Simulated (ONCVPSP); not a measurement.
## curium (Cm): ONCV pseudisation with PBE, scalar-relativistic reference atom.

```
Element                 : curium
Generator               : ONCVPSP 4.0.1
Type                    : optimised norm-conserving Vanderbilt (ONCV)
Functional              : PBE
Relativity              : scalar-relativistic
Frozen core             : [Xe] 4f14 5d10
Valence charge          : 18
Reference configuration : 5f7 6s2 6p6 (charge +3)
Partial waves           : 6s: rc 1.55 bohr, ncon 4, nbas 9, qcut 3.9 1/bohr, 3 projectors, debl 3.5 Ha; 6p: rc 1.60 bohr, ncon 4, nbas 8, qcut 5.1 1/bohr, 2 projectors, debl 3 Ha; d scattering state at 0.1 Ha: rc 1.35 bohr, ncon 4, nbas 7, qcut 6.3 1/bohr, 3 projectors, debl 0.8 Ha; 5f: rc 1.45 bohr, ncon 4, nbas 9, qcut 10.2 1/bohr, 1 projector
Local potential         : polynomial inside 1.05 bohr (lpopt 2, dvloc0 0 Ha)
Core correction         : Teter function, fcfact 2.25, rcfact 1.7
```

All-electron outer shells of the reference configuration (PBE, scalar-relativistic, ld1.x):

| shell | level (eV) | outermost node (bohr) | outermost maximum (bohr) |
| --- | --- | --- | --- |
| 6p | -49.65 | 0.82 | 1.47 |
| 5f | -30.70 | 0.40 | 0.91 |

Estimate the cutoffs (Ha) at which the residual kinetic energy of the hardest occupied pseudo-wave falls to 1 and 0.1 mHa per electron.

94 Ha and 110 Ha.

What does a ghost test show?

Ghosts flagged at negative energy: d at -145.4 eV; GHOST(+) flagged for p at 104.5 eV, s at 202.6 eV, d at 473.3 eV. A true bound ghost makes a file unfit for plane-wave use.

Which valence shell sets the plane-wave cutoff?

6s: 94 Ha for 1 mHa per electron, against 47 Ha for 5f.

Its largest configuration-test error is -20 meV (5f7 6s2 6p6 6d1 7s1). 2 of 4 tests not solved or not reliable.

The ONCVPSP run behind this took 7.2 s of wall time on one thread (processor not recorded). Launch command: `oncvpsp.x < Cm.dat > Cm.out`.
